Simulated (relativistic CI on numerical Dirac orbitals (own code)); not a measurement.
# Line list: Electric-dipole lines, At LII

These numbers are calculated, not measured: Dirac-Coulomb-Breit CI, KLI orbitals optimised for each configuration, a model potential for QED, unscaled Slater integrals (own radial code, finite nucleus).

CI space (outside the closed core [Ar] 3d10): 4s2 4p4, 4s 4p5, 4s2 4p3 4d, 4p6, 4s2 4p3 4f, 4s 4p4 4d, 4s 4p4 4f, 4p5 4d, 4s2 4p2 4d 4f, 4s 4p3 4d2, 4p5 4f, 4p4 4d2, 4p3 4d3, 4p3 4d2 4f. Double excitations out of closed p, d and f shells are left out; levels of such configurations are missing from the list, as are those of other unlisted configurations, and high levels can miss mixing partners.

| λ vac (Å) | Lower | Upper | A (s⁻¹) | E lower (eV) | E upper (eV) |
| --- | --- | --- | --- | --- | --- |
| 29.312 | 4s 4p5 3P°_2 [13] | 4s 4p4 4d 3D_3 [145] | 2.68e+12 | 327.624 | 750.605 |
| 29.945 | 4s2 4p4 3P_2 [1] | 4s2 4p3 4d 3S°_1 [24] | 5.55e+12 | 0.000 | 414.046 |
| 30.077 | 4s2 4p4 3P_2 [1] | 4s2 4p3 4d 3P°_2 [23] | 4.87e+12 | 0.000 | 412.225 |
| 30.120 | 4s2 4p4 1S_0 [2] | 4s2 4p3 4d 3D°_1 [27] | 4.75e+12 | 12.415 | 424.052 |
| 30.204 | 4s2 4p4 3P_2 [1] | 4s2 4p3 4d 3D°_3 [22] | 4.18e+12 | 0.000 | 410.484 |
| 30.288 | 4s2 4p4 3P_1 [6] | 4s2 4p3 4d 3P°_1 [70] | 2.95e+12 | 196.574 | 605.919 |
| 30.558 | 4s2 4p4 1D_2 [8] | 4s2 4p3 4d 1F°_3 [71] | 3.33e+12 | 202.111 | 607.842 |
| 34.782 | 4s2 4p3 4d 3D°_2 [3] | 4s 4p4 4d 3D_2 [56] | 1.47e+12 | 191.500 | 547.958 |
| 34.786 | 4s2 4p3 4d 3D°_2 [3] | 4s 4p4 4d 3G_3 [55] | 9.53e+11 | 191.500 | 547.920 |
| 34.804 | 4s2 4p3 4d 3D°_3 [11] | 4s 4p4 4d 3D_2 [73] | 1.93e+12 | 253.731 | 609.969 |
| 34.856 | 4s2 4p3 4d 3G°_5 [30] | 4s 4p4 4d 3F_4 [185] | 2.00e+12 | 433.429 | 789.136 |
| 35.044 | 4s2 4p3 4d 3G°_4 [19] | 4s 4p4 4d 3G_3 [141] | 2.08e+12 | 391.901 | 745.695 |
| 35.101 | 4s2 4p3 4d 3F°_4 [9] | 4s 4p4 4d 3F_4 [65] | 2.00e+12 | 235.356 | 588.582 |
| 35.292 | 4s2 4p3 4d 3F°_3 [7] | 4s 4p4 4d 3G_3 [55] | 2.48e+12 | 196.610 | 547.920 |
| 35.481 | 4s2 4p3 4d 3F°_4 [9] | 4s 4p4 4d 3D_3 [63] | 1.79e+12 | 235.356 | 584.796 |
| 35.824 | 4s2 4p3 4d 3D°_2 [3] | 4s 4p4 4d 3D_1 [51] | 1.89e+12 | 191.500 | 537.592 |
| 36.164 | 4s2 4p3 4d 3D°_3 [11] | 4s 4p4 4d 3D_3 [67] | 1.46e+12 | 253.731 | 596.572 |
| 36.546 | 4s2 4p3 4d 3G°_4 [19] | 4s 4p4 4d 3G_4 [131] | 1.29e+12 | 391.901 | 731.157 |
| 36.579 | 4s2 4p4 1D_2 [8] | 4s 4p5 3P°_1 [52] | 2.58e+12 | 202.111 | 541.057 |
| 37.027 | 4s2 4p3 4d 3D°_3 [11] | 4s 4p4 4d 3F_4 [65] | 8.72e+11 | 253.731 | 588.582 |
| 37.843 | 4s2 4p4 3P_2 [1] | 4s 4p5 3P°_2 [13] | 9.10e+11 | 0.000 | 327.624 |
| 38.590 | 4s2 4p3 4d 3F°_4 [9] | 4s 4p4 4d 5F_5 [58] | 5.96e+11 | 235.356 | 556.639 |
| 44.610 | 4s 4p4 4d 3F_4 [49] | 4s 4p3 4d2 5F°_5 [199] | 1.66e+12 | 525.294 | 803.221 |
| 46.100 | 4s 4p5 3P°_2 [13] | 4s 4p4 4d 3D_3 [67] | 1.06e+12 | 327.624 | 596.572 |
| 46.502 | 4s 4p5 1P°_1 [14] | 4s 4p4 4d 3D_2 [73] | 1.12e+12 | 343.347 | 609.969 |
| 46.712 | 4s2 4p4 3P_1 [6] | 4s2 4p3 4d 3P°_2 [38] | 1.04e+12 | 196.574 | 461.995 |
| 47.708 | 4s2 4p4 1D_2 [8] | 4s2 4p3 4d 3P°_2 [38] | 8.37e+11 | 202.111 | 461.995 |
| 48.170 | 4s2 4p4 1D_2 [8] | 4s2 4p3 4d 1F°_3 [36] | 1.26e+12 | 202.111 | 459.499 |
| 48.864 | 4s2 4p4 3P_2 [1] | 4s2 4p3 4d 3D°_3 [11] | 9.52e+11 | 0.000 | 253.731 |
| 50.611 | 4s2 4p3 4d 3F°_4 [9] | 4s2 4p3 4f 3G_5 [43] | 4.12e+11 | 235.356 | 480.330 |

Terms are leading LS components. Brackets give the number of a level in order of energy, since labels repeat. The list gives strong lines, with weight on those to low levels, without lines whose two gauges differ by over a factor of 2.5, among the lowest 200 of 2773 levels, so that lines to higher ones, which can be the strongest, are missing. Levels whose partners in the same complex of configurations lie outside the list can be far off, and so can their lines. Rates are taken at the computed energies, electric ones in the length gauge.

At this charge energies of transitions that change n are usually good to better than 1 %, and those within a shell (Δn = 0) to a few per cent.

LS names give the leading component of a level, which can be under half, so a name can repeat, a term be missing and a line seem to break the LS rules.

Run time: the run behind this took 1.7 s (wall time) on one thread of Intel Xeon 6975P-C (Granite Rapids). The host was shared, so the time is rough.
